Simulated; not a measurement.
The same path of CH4B2O3S (11 atoms, charge 0, multiplicity 1) was run twice with different band settings. Lost on the way: C5–H10. Made: B4–H10.

The calculation used an electronic-structure code, RKS BLYP/def2-SVP.

Relaxed end points:

```xyz
11
Properties=species:S:1:pos:R:3
O -1.842 -2.152 -0.077
B -0.939 -1.144 0.038
O 0.022 -0.905 -0.982
B 0.884 0.123 -0.728
C 0.703 0.851 0.691
O 0.623 2.261 0.666
S -0.837 -0.014 1.470
H -1.725 -2.657 -0.906
H 1.705 0.449 -1.559
H 1.545 0.612 1.376
H -0.075 2.518 0.031
```

```xyz
11
Properties=species:S:1:pos:R:3
O -1.732 -2.328 0.028
B -0.907 -1.243 -0.002
O 0.035 -0.913 -0.885
B 0.781 0.359 -0.637
C 0.164 0.965 0.709
O 0.522 2.090 1.306
S -1.096 0.037 1.438
H -1.567 -2.919 -0.734
H 1.995 0.191 -0.446
H 0.628 1.205 -1.531
H 1.243 2.499 0.773
```

Common settings: spring 5.0 eV/Å²; optimiser quadratic models (default); start path through a guess of the saddle point; force threshold 0.03 eV/Å; iteration limit 60; end points relaxed.

| run | movable images | climbing image |
| --- | --- | --- |
| 1 | 7 | yes |
| 2 | 2 | no |

(1) What does each run give, and how far can it be trusted?

Answers

(1) Run 1: converged after 28 iterations, highest image 3.896 eV above the first end. The profile has 2 maxima (images 3, 7) with wells between them (image 6): this band takes more than one step, which may be the mechanism or a detour left from its start path. Neighbouring images differ by up to 3.1 eV, so the band resolves the path poorly. A vibrational analysis at the climbing image gives one clearly imaginary mode, 1735i cm⁻¹: a first-order saddle point.
Run 2: converged after 28 iterations, highest image 0.694 eV above the first end. No image climbed, so the highest image needn't sit at the top of the path. A band with more images between the same ends climbed to 3.90 eV, so this one has probably stepped over the top. So few images can step over the top or miss a turn of the path.
The orbitals stay closed-shell, which can raise the energy where a bond breaks towards radicals; this wasn't checked here.

Wall-clock times: BLYP/def2-SVP relaxation (2 runs, 11 atoms), 34 to 42 s each; BLYP/def2-SVP vibrational analysis, 72 s; BLYP/def2-SVP path search (2 runs, 11 atoms), 1.8 to 6.1 min each. They ran on 2 threads of Intel Xeon 6975P-C (Granite Rapids). Launch command: `dft run input.yaml --threads 2 --pin off --max-ram 3072MiB --backend cpu --events-out ev --progress --plain --runs-dir out`. The times give a sense of scale, and aren't a controlled comparison. The hosts were shared, so the times are rough. The program was a development build.
